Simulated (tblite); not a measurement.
All values are computed: GFN2-xTB (tblite) harmonic vibrations without scaling, gas phase. Errors from tens to a few hundred cm⁻¹ against measured bands are possible. Modes of hydrogen on silicon and sulfur can be 10 to 20 % off. One conformer each. Open shells enter through the occupations alone, without spin polarisation, and single modes of such species can be off by tens of per cent. Thermal functions are those of the rigid rotor and harmonic oscillator, without mixing of conformers.

**Question.** Order these by their zero-point energy, highest first (kJ/mol).
A. `CCC[SH+]` [radical]
B. `C(C)[C@H]1[SiH2]C(=O)[SiH2]OC1`
C. `C[C]1CC=CC=C1Cl` [radical]
D. `C#Cc1cccc(S)c1[O-]`

**Answer.** B (411.5), C (325.8), A (258.1), D (250.7).

```
                       SMILES  atoms  mass (u)  symmetry number  modes under 300 cm⁻¹  ZPE (kJ/mol)  S translation (J/(mol K))  S rotation  S vibration  S spin      S     Cp
CC[C@@H]1CO[SiH2]C(=O)[SiH2]1     21    160.04                1                     9         411.5                      182.9       132.9        253.3     0.0  569.1  277.9
              C[C]1CC=CC=C1Cl     16    127.03                1                     5         325.8                      180.0       126.7        156.1     5.8  468.6  200.6
                     CCC[SH+]     12     76.03                1                     4         258.1                      173.6       113.0         91.7     5.8  384.1  140.4
           C#Cc1cccc(S)c1[O-]     15    149.01                1                     5         250.7                      182.0       131.7        171.2     0.0  484.9  218.1
```

Entropies and Cp are for 500 K and 1 bar.

Cost: 4 timed runs behind this (GFN2-xTB harmonic vibrations; inputs of 12 to 21 atoms) needed 0.16 to 1.9 s of wall time each, on one thread of various Arm Neoverse processors. The hosts were shared with other jobs.
